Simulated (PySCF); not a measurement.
Order these species by their calculated properties.

Each SMILES stands for a single optimised conformer of the isolated species, non-relativistic unless stated. Electronic properties by PySCF.

Dipoles, sizes and rotational constants follow the conformer. The torsions of the flexible species, by atom-mapped SMILES:
- `[N:1]#[C:2][CH2:3][CH2:4][SiH2:5][N:6]1[SiH2:7][CH2:8][SiH2:9]1`: C2–C3–C4–Si5 178°, C3–C4–Si5–N6 179°, C4–Si5–N6–Si7 -8°
- `[CH3:1][CH2:2][CH2:3][NH:4][SiH2:5][PH:6]`: C1–C2–C3–N4 62°, C2–C3–N4–Si5 78°, C3–N4–Si5–P6 -177°, H–P6–Si5–N4 -57°
- `[CH3:1][N:2]([SiH3:3])[SiH2:4]/[N:5]=[CH:6]\[CH:7]([F:8])[F:9]`: C1–N2–Si4–N5 -166°, N2–Si4–N5–C6 -122°, N5–C6–C7–F8 -179°
- `[CH3:1][C:2]([CH3:3])([Cl:4])[C:5]([CH3:6])([CH3:7])[SiH2:8][F:9]`: C1–C2–C5–C6 167°, C2–C5–Si8–F9 157°
- `[N:1]#[C:2][CH2:3][CH2:4][Si@H:5]1[CH2:6][SiH2:7][N:8]1[SiH3:9]`: C2–C3–C4–Si5 -62°, C3–C4–Si5–C6 -152°
- `[CH2:1]=[CH:2][c:3]1[cH:4][c:5]([S:6][SiH2:7][CH3:8])[n:9][nH:10]1`: C1–C2–C3–C4 178°, C4–C5–S6–Si7 -179°, C5–S6–Si7–C8 179°
- `[CH3:1][CH2:2][C@@:3]([CH3:4])([SiH3:5])[C@:6]([CH3:7])([F:8])[Cl:9]`: C1–C2–C3–C4 -57°, C2–C3–C6–C7 -59°
- `[CH3:1][Si@@H:2]1[C@H:3]([CH2:4][C:5]#[N:6])[SiH2:7][N:8]1[SiH3:9]`: Si2–C3–C4–C5 66°
- `[CH3:1][CH2:2][C@@H:3]([F:4])[CH2:5][C@H:6]([CH3:7])[SiH2:8][Cl:9]`: C1–C2–C3–F4 63°, C2–C3–C5–C6 171°, C3–C5–C6–C7 -178°, C5–C6–Si8–Cl9 164°

The conformers of `C#C[Si](O)(O)O[SiH2]N=C` aren't listed.

Task: Rank by smallest rotational constant, highest first (GFN2-xTB).
A. `CC(C)(Cl)C(C)(C)[SiH2]F`
B. `CCCN[SiH2][PH]` [radical]
C. `N#CCC[SiH2]N1[SiH2]C[SiH2]1`
D. `CN([SiH3])[SiH2]/N=C\C(F)F`

Result: B (0.867 GHz), A (0.791 GHz), D (0.470 GHz), C (0.357 GHz).

Task: By how much do the two ends of that ranking differ?

Result: By 0.510 GHz, between `CCCN[SiH2][PH]` [doublet state] and `N#CCC[SiH2]N1[SiH2]C[SiH2]1`.

Task: Rank by HOMO energy, lowest first (PBE0/pcSseg-1 at GFN2-xTB geometries).
A. `CC[C@@](C)([SiH3])[C@](C)(F)Cl`
B. `N#CCC[Si@H]1C[SiH2]N1[SiH3]`
C. `C=Cc1cc(S[SiH2]C)n[nH]1`
D. `CN([SiH3])[SiH2]/N=C\C(F)F`

Result: A (-8.46 eV), B (-7.42 eV), D (-6.96 eV), C (-6.24 eV).

Task: Give the two extremes of that set in hartree.

Result: `CC[C@@](C)([SiH3])[C@](C)(F)Cl`: -0.311 Eh; `C=Cc1cc(S[SiH2]C)n[nH]1`: -0.229 Eh.

Task: Rank by dipole moment, highest first (PBE0/pcSseg-1 at GFN2-xTB geometries).
A. `C[Si@@H]1[C@H](CC#N)[SiH2]N1[SiH3]`
B. `N#CCC[Si@H]1C[SiH2]N1[SiH3]`
C. `[SiH2](CCC#N)N1[SiH2]C[SiH2]1`
D. `CC[C@@H](F)C[C@H](C)[SiH2]Cl`
E. `CC(C)(Cl)C(C)(C)[SiH2]F`
F. `CN([SiH3])[SiH2]/N=C\C(F)F`

Result: C (4.46 D), B (4.06 D), D (3.51 D), A (3.20 D), E (2.73 D), F (1.55 D).

Task: Rank by HOMO–LUMO gap, lowest first (PBE0/pcSseg-1 at GFN2-xTB geometries).
A. `[C@]([C@@](Cl)(F)C)([SiH3])(CC)C`
B. `C=Cc1cc(S[SiH2]C)n[nH]1`
C. `CC(C)(Cl)C(C)(C)[SiH2]F`
D. `C#C[Si](O)(O)O[SiH2]N=C`
E. `CC[C@@H](F)C[C@H](C)[SiH2]Cl`
F. `CN([SiH3])[SiH2]/N=C\C(F)F`
G. `N1([SiH2]CCC#N)[SiH2]C[SiH2]1`

Result: B (5.06 eV), F (5.41 eV), D (6.36 eV), G (6.85 eV), C (8.56 eV), A (8.93 eV), E (9.13 eV).

Task: By how much do the two ends of that ranking differ?

Result: By 4.07 eV, between `CC[C@@H](F)C[C@H](C)[SiH2]Cl` and `C=Cc1cc(S[SiH2]C)n[nH]1`.

Time and hardware: 10 timed runs behind this (inputs of 16 to 23 atoms) needed 63 s to 2.2 min of wall time each (median 1.7 min), on one thread of various AMD EPYC, Arm Neoverse and Intel Xeon processors. The hosts were shared with other jobs, which can slow a run.
